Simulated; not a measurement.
Two isomers of C2H6BFOSi: A = `BC(=C)O[SiH2]F`, B = `O[SiH]1CB(F)C1`.

Gas-phase electronic energies from the program, PBE0-D4/def2-TZVP geometries. CCSD(T)/CBS adds triple-zeta CCSD(T) − MP2 to the extrapolated MP2 energy (def2 sets, frozen cores). DFT in def2-TZVPP. B3LYP here is the variant with VWN-RPA as its local correlation; programs differ in this. Each species was taken in one conformer, which may not be the lowest.

A:

```xyz
12

B    -1.092   -0.536    0.945
C     0.382   -0.396    0.539
C     1.341   -0.977    1.277
O     0.763    0.312   -0.569
Si   -0.220    1.104   -1.617
F     0.769    1.734   -2.689
H    -1.959   -0.021    0.295
H    -1.373   -1.164    1.919
H     2.392   -0.899    1.020
H     1.062   -1.542    2.156
H    -1.125    0.172   -2.322
H    -0.941    2.212   -0.953
```

B:

Z-matrix (Å, degrees):
```
Si
C 1 1.889
B 1 2.272 2 43.2
C 1 1.877 2 83.3 3 18.9
O 1 1.646 2 118.3 3 132.0
H 1 1.487 2 113.4 3 -96.0
H 2 1.098 1 104.5 3 -108.6
H 2 1.087 1 126.4 3 122.8
F 3 1.327 1 148.6 2 -104.4
H 4 1.099 1 103.9 2 90.1
H 4 1.087 1 126.1 2 -142.4
H 5 0.958 1 117.8 2 88.9
```

Which isomer does CCSD(T)/CBS put lower? Give the gap. (Best estimate.)

Computed: B, by 155.6 kJ/mol.

Give E(B) − E(A) in kJ/mol with PBE0-D4, B3LYP-D4, HF/def2-TZVPP, MP2/def2-TZVPP, ωB97M-V, r2SCAN-D4, B3LYP. (Best estimate.)

The program gave: PBE0-D4 -180.9, B3LYP-D4 -138.3, HF/def2-TZVPP -110.9, MP2/def2-TZVPP -168.7, ωB97M-V -167.6, r2SCAN-D4 -169.5, B3LYP -137.3. None reverses the order clearly.

Largest T1 diagnostic: 0.012.

In def2-TZVPP, CCSD(T) changes the Hartree–Fock value by −42.8 kJ/mol (the triples alone add −1.1 kJ/mol) and MP2 changes it by −57.9 kJ/mol. From PBE to PBE0 (25 % exact exchange), in def2-TZVPP and without D4, E(B) − E(A) moves by −7.3 kJ/mol.

Wall-clock times of runs on species here (12 atoms): PBE0-D4/def2-TZVPP single point (2 runs), 2.9 to 3.2 s each; r2SCAN-D4/def2-TZVPP single point (2 runs), 4.3 to 5.5 s each; B3LYP-D4/def2-TZVPP single point (2 runs), 4.5 to 5.5 s each; wB97M-V/def2-TZVPP single point (2 runs), 11 to 12 s each; PBE0-D4/def2-TZVP relaxation (2 runs), 33 to 43 s each; CCSD(T)/def2-TZVPP single point (2 runs), 3.8 to 4.3 min each. They ran on 4 threads of Arm Neoverse V2. The hosts were shared with other jobs. The program was a development build.
